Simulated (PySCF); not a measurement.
Isomers of C5H10OSSi.

All values: PBE0/pcSseg-1 (PySCF) at GFN2-xTB geometries, gas phase, one conformer each.

Question: Rank by the lowest Hirshfeld charge on any atom, highest value first.
A. `[CH2:1]=[C:2]([CH3:3])[SiH2:4][O:5][C:6]([CH3:7])=[S:8]` with C1–C2–Si4–O5 2°, C2–Si4–O5–C6 178°, Si4–O5–C6–C7 180°
B. `[CH2:1]=[CH:2][CH2:3][O:4][Si@@H:5]([SH:6])[CH:7]=[CH2:8]` with C1–C2–C3–O4 -136°, C2–C3–O4–Si5 108°, C3–O4–Si5–S6 178°, O4–Si5–S6–H -10°, O4–Si5–C7–C8 4°
C. `[CH3:1]/[CH:2]=[CH:3]/[Si@@H:4]1[O:5][CH2:6][CH2:7][S:8]1` with C2–C3–Si4–O5 130°, C3–Si4–O5–C6 -114°, Si4–O5–C6–C7 -29°, O5–C6–C7–S8 44°, C6–C7–S8–Si4 -35°
D. `[O:1]=[CH:2][C@H:3]1[CH2:4][SiH2:5][CH2:6][S:7][CH2:8]1` with O1–C2–C3–C4 -1°, C2–C3–C4–Si5 40°, C3–C4–Si5–C6 33°, C4–Si5–C6–S7 -27°, Si5–C6–S7–C8 44°
E. `[CH3:1][CH2:2][C:3]#[C:4][Si@H:5]([OH:6])[S:7][CH3:8]` with C4–Si5–O6–H -87°, C4–Si5–S7–C8 -54°
F. `[CH2:1]=[C:2]1[C@@H:3]([O:4][CH3:5])[Si@H:6]1[S:7][CH3:8]` with C2–C3–O4–C5 -68°, C3–Si6–S7–C8 -44°

Answer: F (-0.125 e), A (-0.158 e), D (-0.199 e), B (-0.218 e), C (-0.237 e), E (-0.300 e).

Question: Rank by dipole moment, highest first.
A. `[CH3:1]/[CH:2]=[CH:3]/[Si@@H:4]1[O:5][CH2:6][CH2:7][S:8]1` with C2–C3–Si4–O5 130°, C3–Si4–O5–C6 -114°, Si4–O5–C6–C7 -29°, O5–C6–C7–S8 44°, C6–C7–S8–Si4 -35°
B. `[OH:1][C@@H:2]1[CH2:3][C@@:4]12[CH2:5][C@H:6]2[S:7][SiH3:8]` with H–O1–C2–C3 71°, C5–C6–S7–Si8 -75°
C. `[CH2:1]=[CH:2][O:3][Si@@H:4]([CH3:5])[S:6][CH:7]=[CH2:8]` with C1–C2–O3–Si4 -3°, C2–O3–Si4–C5 -172°, O3–Si4–S6–C7 -172°, Si4–S6–C7–C8 -171°
D. `[O:1]=[CH:2][C@H:3]1[CH2:4][SiH2:5][CH2:6][S:7][CH2:8]1` with O1–C2–C3–C4 -1°, C2–C3–C4–Si5 40°, C3–C4–Si5–C6 33°, C4–Si5–C6–S7 -27°, Si5–C6–S7–C8 44°
E. `[CH2:1]=[CH:2][Si@@H:3]([SH:4])[O:5][CH:6]1[CH2:7][CH2:8]1` with C1–C2–Si3–S4 86°, C2–Si3–S4–H -54°, C2–Si3–O5–C6 -164°, Si3–O5–C6–C7 -161°
F. `[CH2:1]=[CH:2][SiH2:3][S:4][C@H:5]([CH3:6])[CH:7]=[O:8]` with C1–C2–Si3–S4 -97°, C2–Si3–S4–C5 48°, Si3–S4–C5–C6 -168°, S4–C5–C7–O8 -92°

Answer: D (3.20 D), B (3.04 D), F (2.00 D), C (1.41 D), E (1.23 D), A (1.00 D).

Question: Rank by HOMO energy, highest first.
A. `[CH3:1]/[CH:2]=[CH:3]/[Si@@H:4]1[O:5][CH2:6][CH2:7][S:8]1` with C2–C3–Si4–O5 130°, C3–Si4–O5–C6 -114°, Si4–O5–C6–C7 -29°, O5–C6–C7–S8 44°, C6–C7–S8–Si4 -35°
B. `[CH3:1][C:2]#[C:3][CH2:4][Si@H:5]([SH:6])[O:7][CH3:8]` with C3–C4–Si5–S6 -44°, C4–Si5–S6–H 36°, C4–Si5–O7–C8 167°
C. `[OH:1][C@@H:2]1[CH2:3][C@@:4]12[CH2:5][C@H:6]2[S:7][SiH3:8]` with H–O1–C2–C3 71°, C5–C6–S7–Si8 -75°
D. `[CH2:1]=[CH:2][O:3][Si@@H:4]([CH3:5])[S:6][CH:7]=[CH2:8]` with C1–C2–O3–Si4 -3°, C2–O3–Si4–C5 -172°, O3–Si4–S6–C7 -172°, Si4–S6–C7–C8 -171°
E. `[CH2:1]=[CH:2][Si@@H:3]([SH:4])[O:5][CH:6]1[CH2:7][CH2:8]1` with C1–C2–Si3–S4 86°, C2–Si3–S4–H -54°, C2–Si3–O5–C6 -164°, Si3–O5–C6–C7 -161°

Answer: D (-6.50 eV), A (-6.74 eV), C (-6.88 eV), B (-7.01 eV), E (-7.18 eV).

All values together:

| SMILES | μ (D) | HOMO (eV) | LUMO (eV) | lowest IAO charge (e) | highest IAO charge (e) | lowest Hirshfeld charge (e) | highest Hirshfeld charge (e) |
| --- | --- | --- | --- | --- | --- | --- | --- |
| C=C[Si@@H](S)OC1CC1 | 1.23 | -7.18 | -0.67 | -0.622 (O) | +1.082 (Si) | -0.209 (O) | +0.392 (Si) |
| C=CO[Si@@H](C)SC=C | 1.41 | -6.50 | -0.04 | -0.732 (C) | +1.073 (Si) | -0.214 (C) | +0.408 (Si) |
| CC#CC[Si@H](S)OC | 0.87 | -7.01 | 0.45 | -0.635 (O) | +1.099 (Si) | -0.224 (O) | +0.402 (Si) |
| O=C[C@H]1C[SiH2]CSC1 | 3.20 | -6.90 | -0.75 | -0.640 (C) | +0.777 (Si) | -0.199 (O) | +0.297 (Si) |
| O[C@@H]1C[C@@]12C[C@H]2S[SiH3] | 3.04 | -6.88 | 0.02 | -0.523 (O) | +0.557 (Si) | -0.221 (O) | +0.300 (Si) |
| C=C(C)[SiH2]OC(C)=S | 2.55 | -6.63 | -1.40 | -0.532 (O) | +0.962 (Si) | -0.158 (S) | +0.378 (Si) |
| C=C1[C@@H](OC)[Si@H]1SC | 1.93 | -6.62 | -1.00 | -0.493 (C) | +0.703 (Si) | -0.125 (O) | +0.289 (Si) |
| C/C=C/[Si@@H]1OCCS1 | 1.00 | -6.74 | -0.38 | -0.648 (O) | +1.060 (Si) | -0.237 (O) | +0.386 (Si) |
| CCC#C[Si@H](O)SC | 2.94 | -6.73 | -0.38 | -0.781 (O) | +1.094 (Si) | -0.300 (O) | +0.397 (Si) |
| C=CCO[Si@@H](S)C=C | 3.15 | -7.06 | -0.50 | -0.644 (O) | +1.078 (Si) | -0.218 (O) | +0.387 (Si) |
| C=C[SiH2]S[C@H](C)C=O | 2.00 | -7.03 | -0.89 | -0.434 (C) | +0.690 (Si) | -0.215 (O) | +0.316 (Si) |

Conformers: `[CH2:1]=[CH:2][Si@@H:3]([SH:4])[O:5][CH:6]1[CH2:7][CH2:8]1` with C1–C2–Si3–S4 86°, C2–Si3–S4–H -54°, C2–Si3–O5–C6 -164°, Si3–O5–C6–C7 -161°; `[CH2:1]=[CH:2][O:3][Si@@H:4]([CH3:5])[S:6][CH:7]=[CH2:8]` with C1–C2–O3–Si4 -3°, C2–O3–Si4–C5 -172°, O3–Si4–S6–C7 -172°, Si4–S6–C7–C8 -171°; `[CH3:1][C:2]#[C:3][CH2:4][Si@H:5]([SH:6])[O:7][CH3:8]` with C3–C4–Si5–S6 -44°, C4–Si5–S6–H 36°, C4–Si5–O7–C8 167°; `[O:1]=[CH:2][C@H:3]1[CH2:4][SiH2:5][CH2:6][S:7][CH2:8]1` with O1–C2–C3–C4 -1°, C2–C3–C4–Si5 40°, C3–C4–Si5–C6 33°, C4–Si5–C6–S7 -27°, Si5–C6–S7–C8 44°; `[OH:1][C@@H:2]1[CH2:3][C@@:4]12[CH2:5][C@H:6]2[S:7][SiH3:8]` with H–O1–C2–C3 71°, C5–C6–S7–Si8 -75°; `[CH2:1]=[C:2]([CH3:3])[SiH2:4][O:5][C:6]([CH3:7])=[S:8]` with C1–C2–Si4–O5 2°, C2–Si4–O5–C6 178°, Si4–O5–C6–C7 180°; `[CH2:1]=[C:2]1[C@@H:3]([O:4][CH3:5])[Si@H:6]1[S:7][CH3:8]` with C2–C3–O4–C5 -68°, C3–Si6–S7–C8 -44°; `[CH3:1]/[CH:2]=[CH:3]/[Si@@H:4]1[O:5][CH2:6][CH2:7][S:8]1` with C2–C3–Si4–O5 130°, C3–Si4–O5–C6 -114°, Si4–O5–C6–C7 -29°, O5–C6–C7–S8 44°, C6–C7–S8–Si4 -35°; `[CH3:1][CH2:2][C:3]#[C:4][Si@H:5]([OH:6])[S:7][CH3:8]` with C4–Si5–O6–H -87°, C4–Si5–S7–C8 -54°; `[CH2:1]=[CH:2][CH2:3][O:4][Si@@H:5]([SH:6])[CH:7]=[CH2:8]` with C1–C2–C3–O4 -136°, C2–C3–O4–Si5 108°, C3–O4–Si5–S6 178°, O4–Si5–S6–H -10°, O4–Si5–C7–C8 4°; `[CH2:1]=[CH:2][SiH2:3][S:4][C@H:5]([CH3:6])[CH:7]=[O:8]` with C1–C2–Si3–S4 -97°, C2–Si3–S4–C5 48°, Si3–S4–C5–C6 -168°, S4–C5–C7–O8 -92°.

Time and hardware: 11 timed runs behind this (PBE0/pcSseg-1 NMR shielding; inputs of 18 atoms) took 17 s to 2.4 min of wall time each (median 64 s), on one thread of various AMD EPYC, Arm Neoverse and Intel Xeon processors. The hosts were shared, so the times are rough.
